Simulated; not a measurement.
Isolated molecules relaxed with PBE0-D4/def2-TZVP; ΔE leaves out vibrations. CCSD(T)/CBS is the MP2 limit (def2-TZVPP, def2-QZVPP) plus CCSD(T) − MP2 in def2-TZVPP, frozen cores. DFT in def2-TZVPP. B3LYP here is the variant with VWN-RPA as its local correlation; programs differ in this. For Ga, Se outer-core shells are correlated without core-valence functions, which leaves a few kJ/mol of doubt a bond. Scalar relativity is left out up to krypton. Each species was taken in one conformer, which may not be the lowest. Close contacts that the SMILES don't draw, and that count in the energies: Ga···O 2.18 Å in `O=C(O)[Se][GaH2]`.

Consider the ligand exchange at a Ga–Se bond: `O=C(O)[Se][GaH2]` + ethanol → `CC[O][GaH2]` + `O=C(O)[SeH]`.

`O=C(O)[Se][GaH2]`:

```xyz
8

O    -0.120   -2.518   -0.191
C    -0.073   -1.344   -0.341
O     0.011   -0.481    0.758
Se   -0.089   -0.270   -1.902
Ga    0.056    1.475   -0.212
H     0.021   -0.984    1.587
H    -1.300    2.122    0.208
H     1.493    2.001    0.093
```

`CCO`:

```xyz
9

C     0.565    0.418    0.583
C    -0.123   -0.578   -0.325
O    -1.470   -0.241   -0.590
H     1.587    0.100    0.805
H     0.021    0.521    1.524
H     0.622    1.405    0.112
H    -0.157   -1.562    0.150
H     0.442   -0.691   -1.261
H    -1.487    0.628   -1.000
```

`CC[O][GaH2]`:

Z-matrix (Å, degrees):
```
C
C 1 1.512
H 1 1.093 2 110.0
H 1 1.094 2 111.5 3 119.6
H 1 1.094 2 111.5 3 -119.6
O 2 1.403 1 115.5 3 -180.0
H 2 1.098 1 109.3 3 -58.0
H 2 1.098 1 109.3 3 58.1
Ga 6 1.780 2 131.5 1 0.0
H 9 1.561 6 120.8 2 -0.0
H 9 1.557 6 111.0 2 -179.9
```

`O=C(O)[SeH]`:

Cartesian coordinates in Å:
```
O 1.001 0.140 0.893
C 0.022 0.042 0.221
O -1.234 0.166 0.669
Se -0.038 -0.317 -1.665
H -1.176 0.346 1.619
H 1.425 -0.377 -1.737
```

```tsv
level	ΔE (kJ/mol)	difference from CCSD(T)/CBS
r2SCAN-D4	50.7	-4.4
B97M-V	43.3	-11.8
CAM-B3LYP-D4	43.7	-11.4
revPBE	46.7	-8.4
B3LYP	43.3	-11.8
CAM-B3LYP	42.5	-12.6
RPA@PBE/def2-TZVPP	46.7	-8.4
CCSD(T)/def2-SVP	43.5	-11.6
SCS-MP2/def2-TZVPP	49.7	-5.4
HF/def2-QZVPP	45.5	-9.6
CCSD(T)/CBS	55.1	0
```

Largest T1 diagnostic among the species: 0.015.

At CCSD(T), def2-SVP lies −11.6 kJ/mol from the extrapolated value and def2-TZVPP −3.1 kJ/mol. From r2SCAN to r2SCAN0 (25 % exact exchange), in def2-TZVPP and without D4, ΔE moves by +5.6 kJ/mol. Leaving LDA and LC-ωPBE aside and taking each functional with its dispersion term where it has one, the values, not all of them listed here, spread over 19.3 kJ/mol, from BLYP-D4 to PBE-QIDH. LDA lies +4.0 kJ/mol from PBE without D4.

CCSD(T)/CBS has its own doubt, a few kJ/mol and more with outer-core shells, so smaller differences from it don't rank the levels.

Wall-clock times of runs on species here (6 to 11 atoms): BLYP-D4/def2-TZVPP single point (4 runs), 1.6 to 2.6 s each; PBE0-D4/def2-TZVPP single point (4 runs), 2.2 to 4.4 s each; B3LYP-D4/def2-TZVPP single point (4 runs), 2.5 to 6.5 s each; B97M-V/def2-TZVPP single point (4 runs), 5.5 to 10 s each; PBE0-D4/def2-TZVP relaxation (4 runs), 14 to 51 s each; CCSD(T)/def2-TZVPP single point (4 runs), 30 s to 6.7 min each. They ran on 2 to 4 threads of Arm Neoverse V2 or Intel Xeon Platinum 8259CL (where recorded). Some hosts were shared with other jobs. The program was a development build.
